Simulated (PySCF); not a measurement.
**Stretching CsAt**

Set-up: PySCF, scalar-relativistic core potentials, basis sets Cs def2-SVP with ECP46, At def2-SVP with ECP60. Energies in eV from Cs + At in their ground configurations at the same level. State: ¹Σ⁺ (singlet), closed shell.

All columns are PW91. A positive dipole means Cs(−)At(+).

```
R (Å)  E (eV)   μ (D)  Mulliken charge on Cs (basis-dependent)  HOMO (eV)  LUMO (eV)  Mayer bond order  ⟨S²⟩
2.989  -2.687   -8.84                                     0.50      -4.48      -1.82              0.93  0.00
3.128  -3.021   -9.52                                     0.52      -4.45      -1.89              0.89  0.00
3.267  -3.199  -10.18                                     0.54      -4.30      -1.96              0.86  0.00
3.372  -3.260  -10.67                                     0.55      -4.20      -2.02              0.83  0.00
3.476  -3.278  -11.15                                     0.57      -4.10      -2.07              0.81  0.00
3.580  -3.263  -11.62                                     0.58      -4.01      -2.13              0.79  0.00
3.719  -3.207  -12.25                                     0.59      -3.90      -2.20              0.76  0.00
3.893  -3.101  -13.02                                     0.60      -3.77      -2.29              0.74  0.00
4.102  -2.946  -13.92                                     0.62      -3.62      -2.40              0.71  0.00
4.380  -2.723  -15.06                                     0.63      -3.46      -2.52              0.68  0.00
```

A fit through these points gives, at Re = 3.475 Å, μ = -11.14 D and dμ/dR = -4.59 D/Å; the reduced mass is 81.39 u.

Question: How strong is the fundamental in the double-harmonic approximation, I = 42.26·(dμ/dR)²/μred km/mol?

Answer: I = 42.26·(-4.59)²/81.39 = 10.9 km/mol at PW91.

These are scalar-relativistic numbers at best; spin–orbit coupling would shift them, the dissociation energy most.
